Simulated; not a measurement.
Values are calculated unless marked as measured or tabulated.
Species: the gallium ion Ga+. Configuration: [Ar] 3d10 4s2 (the NIST ground configuration). Level of theory: Dirac Kohn-Sham, PBE, spin-unpolarised, spherical densities, point nucleus; speed of light set to 685.18 atomic units (5 times the physical value, a model run) (a radial shooting solver on a logarithmic mesh with Libxc functionals).

Normalised radial functions P(r) = r R(r) (large component), r in bohr:

r           3s1/2    4s1/2
0.001623   0.0627   0.0174
0.002421   0.0912   0.0253
0.003612   0.1310   0.0363
0.005432   0.1857   0.0515
0.008103   0.2536   0.0704
0.01209    0.3304   0.0917
0.01803    0.3985   0.1105
0.0269     0.4193   0.1161
0.04046    0.3272   0.0903
0.06036    0.0622   0.0163
0.09004   -0.3573  -0.1003
0.1343    -0.7078  -0.1953
0.2004    -0.5707  -0.1487
0.2989     0.2481   0.0889
0.4496     1.1852   0.3198
0.6707     1.3016   0.2028
1          0.7057  -0.2530
1.493      0.1881  -0.6636
2.227      0.0206  -0.6990
3.348      0.0006  -0.3944
4.995      0.0000  -0.1118
7.452      0.0000  -0.0120

3s1/2: eigenvalue -151.75 eV, 2 radial nodes at r = 0.0645, 0.271 bohr, <r> = 0.662 bohr, 90 % of the charge inside 0.992 bohr. 4s1/2: eigenvalue -16.050 eV, 3 radial nodes at r = 0.0643, 0.264, 0.818 bohr, <r> = 2.25 bohr, 90 % of the charge inside 3.38 bohr.

The calculation behind this took 0.1 s on one thread (processor not recorded).
